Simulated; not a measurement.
Reactions of CH9AlSi2 (`[AlH2][CH2][SiH2][SiH3]`).

Gas-phase electronic energies from the program, PBE0-D4/def2-TZVP geometries. CCSD(T)/CBS adds triple-zeta CCSD(T) − MP2 to the extrapolated MP2 energy (def2 sets, frozen cores). This one scheme is used for every species. Double bonds are as drawn, so ΔE can hold a change between cis and trans. For Ge outer-core shells are correlated without core-valence functions, which leaves a few kJ/mol of doubt a bond. Scalar relativity is left out up to krypton. Each species was taken in one conformer, which may not be the lowest.

(1) Order these by ΔE at CCSD(T)/CBS, lowest first. (Estimate.)
A. `[AlH2][CH2][SiH2][SiH3]` + `B[NH][AlH2]` → `[AlH2][NH][AlH2]` + `BC[SiH2][SiH3]`
B. `[AlH2][CH2][SiH2][SiH3]` + `FC1CCCO1` → `F[SiH]([SiH3])[CH2][AlH2]` + `C1CCOC1`
C. `[AlH2][CH2][SiH2][SiH3]` → `C[SiH2][SiH2][AlH2]`
D. `[AlH2][CH2][SiH2][SiH3]` + `C/C=[N]\[GeH3]` → `[AlH2][CH2][SiH2][GeH3]` + `C/C=N\[SiH3]`
E. `[AlH2][CH2][SiH2][SiH3]` + `[GeH3][SiH2][GeH2][GeH3]` → `[SiH3][GeH2][GeH2][SiH2][GeH3]` + `[AlH2][CH2][SiH3]`
F. `[AlH2][CH2][SiH2][SiH3]` → `[AlH2][CH2][SiH3]` + `[SiH2]`
G. `[AlH2][CH2][SiH2][SiH3]` + `FC1CO1` → `F[SiH2][CH2][AlH2]` + `[SiH3]C1CO1`

Largest T1 diagnostic: 0.014, for `[SiH2]`.

## Answers

(1) G (-1.87 eV), B (-1.67 eV), D (-0.60 eV), E (-0.21 eV), C (+0.04 eV), A (+0.25 eV), F (+2.51 eV).

Wall-clock times of runs on species here: PBE0-D4/def2-TZVP vibrational analysis (13 runs), 0.9 s to 5.2 min each. They ran on 2 to 4 threads of various Arm Neoverse and Intel Xeon processors (where recorded), plus one NVIDIA H100 GPU for one of the runs. Some shared hosts and GPUs; development build.
